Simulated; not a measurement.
The numbers below are computed, except where a source is named.
Charge is removed step by step from the 7s down level of Ra, starting from [Rn] 7s(up 1, down 1). Level of theory: scalar-relativistic Kohn-Sham, PBEsol, spin-polarised, spherical densities, finite nucleus; Fermi nuclear charge, rms radius 5.7211 fm (a radial shooting solver on a logarithmic mesh with Libxc functionals).

| removed (e) | E - E(0) (eV) | eigenvalue (eV) | E minus straight line (eV) |
|---|---|---|---|
| 0 | 0.000 | -3.305 | 0.000 |
| 0.25 | 0.948 | -4.281 | -0.372 |
| 0.5 | 2.141 | -5.269 | -0.498 |
| 0.75 | 3.583 | -6.272 | -0.375 |
| 1 | 5.277 | -7.206 | 0.000 |

Removing the whole electron costs 5.277 eV by Delta-SCF, against 3.305 eV from minus the eigenvalue at the starting occupation. Slater's transition state (half an electron removed) gives 5.269 eV. Integrating minus the eigenvalue over the occupation (Janak's theorem) gives 5.272 eV. In this scalar-relativistic scheme the density is built from large components alone, so the theorem holds only approximately. The mean slope of the eigenvalue, de/dn, is 3.90 eV per electron. Ionisation energy of Ra in the NIST Atomic Spectra Database: 5.278 eV (measured).

Beside tabulated values, note that scalar-relativistic runs lack spin-orbit coupling.

Timing: 5 timed runs behind this took 0.23 to 0.25 s of wall time each (median 0.24 s), on one thread (processor not recorded).
